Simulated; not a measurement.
Reactions of Ge3H14Si3, SMILES `[SiH3][SiH2][GeH2][GeH2][GeH2][SiH3]`.

Program: an electronic-structure code. Geometries: PBE0-D4/def2-TZVP. ΔE: electronic, gas phase. CBS: MP2 limit from def2 TZ/QZ plus the TZ coupled-cluster correction, frozen cores. This one scheme is used for every species. Functionals use def2-TZVPP. B3LYP here is the variant with VWN-RPA as its local correlation; programs differ in this. For Ge outer-core shells are correlated without core-valence functions, which leaves a few kJ/mol of doubt a bond. Scalar relativity is left out up to krypton. One conformer a species, not always the lowest.

```tsv
reaction	r2SCAN-D4 (kcal/mol)	HF/CBS(def2) (kcal/mol)	B3LYP-D4 (kcal/mol)	CCSD(T)/CBS(def2) (kcal/mol)
`[SiH3][SiH2][GeH2][GeH2][GeH2][SiH3]` + H₂O → `O[SiH2][SiH3]` + `[SiH3][GeH2][GeH2][GeH3]`	-10.3	-20.9	-10.1	-8.8
`[SiH3][SiH2][GeH2][GeH2][GeH2][SiH3]` + `[SiH3][GeH3]` → `[SiH3][GeH2][GeH2][SiH2][GeH3]` + `[SiH3][SiH2][GeH3]`	3.3	2.8	4.5	4.2
`[SiH3][SiH2][GeH2][GeH2][GeH2][SiH3]` → `[SiH3][GeH2][GeH2][SiH2][SiH2][GeH3]`	2.6	4.1	3.3	3.2
`[SiH3][SiH2][GeH2][GeH2][GeH2][SiH3]` + `OBF` → `FBO[SiH2][SiH3]` + `[SiH3][GeH2][GeH2][GeH3]`	-10.4	-21.3	-10.8	-10.2
`[SiH3][SiH2][GeH2][GeH2][GeH2][SiH3]` + CH₃OH → `CO[SiH2][SiH3]` + `[SiH3][GeH2][GeH2][GeH3]`	-11.1	-21.5	-11.5	-10.7
`[SiH3][SiH2][GeH2][GeH2][GeH2][SiH3]` + GeH₄ → `[SiH3][GeH2][GeH2][GeH3]` + `[SiH3][SiH2][GeH3]`	2.1	-1.5	3.1	2.9
```

Largest T1 diagnostic: 0.013, for `FBO[SiH2][SiH3]`.

Wall times of runs on species here (3 to 20 atoms): PBE0-D4/def2-TZVPP single point (13 runs), 0.2 to 8 s each on 2 to 6 threads, plus one NVIDIA H100 GPU for 4 of the runs; PBE0-D4/def2-TZVP vibrational analysis (9 runs), 0.8 s to 2.9 min each on 2 to 4 threads, plus one NVIDIA H100 GPU for one of the runs. They ran on various AMD EPYC and Arm Neoverse processors (where recorded). Some hosts and some GPUs were shared, and the program was a development build.
